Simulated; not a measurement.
Isolated molecules relaxed with PBE0-D4/def2-TZVP; ΔE leaves out vibrations. CCSD(T)/CBS adds triple-zeta CCSD(T) − MP2 to the extrapolated MP2 energy (def2 sets, frozen cores). DFT in def2-TZVPP. For Ge outer-core shells are correlated without core-valence functions, which leaves a few kJ/mol of doubt a bond. Scalar relativity is left out up to krypton. One conformer a species, not always the lowest.

Reaction (redistribution): `CO[SiH2][O][GeH3]` + `CB(O)F` → `O[B](F)[GeH3]` + `CO[SiH2]OC`

(1) Is it downhill or uphill in electronic energy at CCSD(T)/CBS, and by how much? (An estimate is asked.)

(2) What do these levels give: PBE-D4, r2SCAN-D4, PBE0, CCSD/def2-TZVPP, SCS-MP2/def2-QZVPP, CCSD/CBS(def2)? (Best estimate.)

Largest T1 diagnostic among the species: 0.013.

Answers

(1) The calculation gave: Uphill: ΔE = +36.9 kcal/mol.

(2) The program gave: PBE-D4 32.6, r2SCAN-D4 36.6, PBE0 34.7, CCSD/def2-TZVPP 37.9, SCS-MP2/def2-QZVPP 39.1, CCSD/CBS(def2) 37.5 kcal/mol.

From PBE to PBE0 (25 % exact exchange), in def2-TZVPP and without D4, ΔE moves by +2.3 kcal/mol. In def2-TZVPP, CCSD(T) changes the Hartree–Fock value by −4.0 kcal/mol (the triples alone add −0.6 kcal/mol) and MP2 changes it by −1.9 kcal/mol.

Wall-clock times of runs on species here: PBE0-D4/def2-TZVP vibrational analysis (3 runs), 2.2 to 3.4 min each. They ran on 2 to 4 threads of Arm Neoverse V1 or Intel Xeon Platinum 8259CL (where recorded). Some shared hosts; development build.
